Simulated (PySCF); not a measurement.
C11H15N.
Numbering: `[CH3:1][N:2]1[CH2:3][CH2:4][CH2:5][CH2:6][c:7]2[cH:8][cH:9][cH:10][cH:11][c:12]21`

NICS is the negative of the GIAO shielding at a point without a nucleus: at the ring centre (0) and 1 Å above and below it (1); zz is the component along the ring normal. Level: GIAO B3LYP/pcSseg-1 (PySCF, non-relativistic, gas phase) on the PBE0-D3(BJ)/def2-SVP geometry, one conformer.

Rings: 1. N2–C3–C4–C5–C6–C7–C12; 2. C7–C8–C9–C10–C11–C12.

| set | NICS(0) | NICS(1), two faces | NICS(1)zz, two faces |
| --- | --- | --- | --- |
| P | -0.8 | -2.4 / -1.1 | 4.2 / 5.1 |
| Q | -9.0 | -11.0 / -10.8 | -26.3 / -25.6 |

**Question.** Which set (ppm) belongs to which ring?

**Answer.** P = 1, Q = 2.
- 1 (7-membered ring with N; formal bonds 1 aromatic, 6 single): mean NICS(1)zz 4.7 ppm, deshielded. C3, C4, C5, C6 have four or more neighbours, and the NICS criterion for π rings isn't applied.
- 2 (6-membered carbocycle; formal bonds all aromatic): mean NICS(1)zz -26.0 ppm, shielded, aromatic by this magnetic criterion (flat ring, no four-coordinate atom), though in fused rings the probe also feels the neighbouring ring.

**Question.** How do the rings differ in shape?

**Answer.** 
```json
{"ring": "1", "bond lengths (Å)": "1.460, 1.521, 1.519, 1.528, 1.504, 1.415, 1.405", "rms pucker (Å)": "0.28", "HOMA": "–", "nearest outside atom to a NICS(1) probe (Å)": "hydrogen 1.32"}
{"ring": "2", "bond lengths (Å)": "1.397, 1.394, 1.391, 1.392, 1.404, 1.415", "rms pucker (Å)": "0.01", "HOMA": "0.95", "nearest outside atom to a NICS(1) probe (Å)": "hydrogen 2.66"}
```

HOMA = 1 − mean of α(R − Ropt)² over the ring bonds, with Krygowski's 1993 parameters (CC: Ropt 1.388 Å, α 257.7 Å⁻²). A dash marks a ring with a four-coordinate atom, a triple bond, no multiple bond or a kind of bond without parameters.

Run time: the B3LYP/pcSseg-1 NMR shielding run behind this (27 atoms in its input) took 41 s of wall time on 2 threads of AMD EPYC 7B13, with a peak memory of 2 GiB. The host was shared, so the time is rough.
